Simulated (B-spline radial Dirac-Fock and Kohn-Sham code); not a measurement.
**Electron momentum distribution of Es⁸⁺: Compton profiles**

System: einsteinium as Es⁸⁺, [Rn] 5f5.

Method: the impulse approximation on relativistic Hartree-Fock (Dirac-Fock) wave functions, averaged over the configuration. Computed with a radial finite-basis atomic code. pz is in atomic units of momentum; subshell profiles are per electron, for a selection of subshells; open shells are spread over both j values by their weights.

```
 pz   J total   J 2s1/2   J 2p3/2   J 3p1/2   J 6p3/2
0.8     7.470    0.0238    0.0140    0.0303     0.273
  1     7.102    0.0238    0.0140    0.0303     0.236
1.2     6.696    0.0237    0.0140    0.0303     0.190
1.4     6.290    0.0237    0.0140    0.0303     0.143
1.6     5.916    0.0237    0.0140    0.0303     0.101
1.8     5.590    0.0236    0.0140    0.0303    0.0688
  2     5.312    0.0236    0.0140    0.0303    0.0465
2.5     4.752    0.0235    0.0140    0.0303    0.0253
  3     4.239    0.0233    0.0140    0.0302    0.0239
  4     3.238    0.0229    0.0140    0.0300    0.0160
  5     2.527    0.0224    0.0140    0.0296   0.00600
  7     1.841    0.0212    0.0139    0.0281   0.00265
 10     1.199    0.0188    0.0137    0.0238   0.00116
 15    0.6033    0.0141    0.0130    0.0137  0.000289
 20    0.3488   0.00957    0.0116   0.00591  0.000187
 30    0.1433   0.00350   0.00787   0.00125  2.40e-05
 40   0.07011   0.00117   0.00455   0.00107  1.97e-05
 60   0.02340  0.000555   0.00127  0.000634  7.94e-06
100  0.005795  0.000382  0.000115  0.000111    < 1e-6
```

Question: What is the peak value J(0), and which subshell contributes most to it?

Answer: J(0) = 8.119. The 6p3/2 subshell gives the largest part, 15 %.

Mean momentum ⟨p⟩ by subshell (a.u.): 1s1/2 129, 2s1/2 45.8, 2p1/2 59.0, 2p3/2 45.1, 3s1/2 22.4, 3p1/2 26.6, 3p3/2 22.4, 3d3/2 26.9, 3d5/2 25.7, 4s1/2 12.0, 4p1/2 13.6, 4p3/2 11.9, 4d3/2 13.4, 4d5/2 12.9, 4f5/2 14.3, 4f7/2 14.0, 5s1/2 6.25, 5p1/2 6.75, 5p3/2 5.97, 5d3/2 6.18, 5d5/2 5.96, 5f5/2 5.45, 5f7/2 5.36, 6s1/2 3.02, 6p1/2 3.16, 6p3/2 2.78.
